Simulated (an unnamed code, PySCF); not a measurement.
Pair of molecules: AsH3 (SMILES [AsH3]) (first 4 atoms) with H4OSi (SMILES O[SiH3]); geometry from B3LYP-D3(BJ)/def2-TZVP, rigid monomers moved along the line of their centres of mass till As1···H7 is 2.37 Å.
(charge 0, multiplicity 1):
```xyz
10

As    -0.3709    -0.1267    -0.2445
H     -1.8275    -0.1872    -0.6745
H      0.1498    -0.5095    -1.6204
H     -0.2570     1.3649    -0.5151
O      0.6779    -1.3069     2.6630
Si     0.5550    -0.0482     3.7197
H      0.4190    -1.1388     1.7475
H      1.4400     1.0832     3.3410
H      0.9601    -0.5717     5.0399
H     -0.8332     0.4757     3.7960
```

Counterpoise-corrected where a basis set is named; no monomer relaxation.

Cores are frozen in the correlated methods. Filled d and f shells under p-block atoms count as core. CBS(a, b) extrapolates the correlation energy as X⁻³ and adds the Hartree–Fock energy of set b.

Programs: the unnamed code with Gaussian orbitals; PySCF for the dispersion terms. Each number belongs to the level named beside it.

The comparison value is -77.9 meV (MP2/CBS(def2-SVPD, def2-TZVPPD) + ΔCCSD(T)/def2-SVPD). It is a level with limits of its own, not the exact answer.

### Question
Order these levels by how close they come to the comparison value for the interaction energy, closest first: PBE-D3(BJ)/def2-TZVPPD, r2SCAN/def2-TZVPPD, wB97X-V/def2-TZVPPD, B3LYP-D3(BJ)/def2-TZVPPD, PBE0-D3(BJ)/def2-TZVPPD. Give each level's value less the comparison value.

### Answer
r2SCAN/def2-TZVPPD (-11.9 meV), wB97X-V/def2-TZVPPD (-18.9 meV), B3LYP-D3(BJ)/def2-TZVPPD (-50.7 meV), PBE0-D3(BJ)/def2-TZVPPD (-59.4 meV), PBE-D3(BJ)/def2-TZVPPD (-71.6 meV)
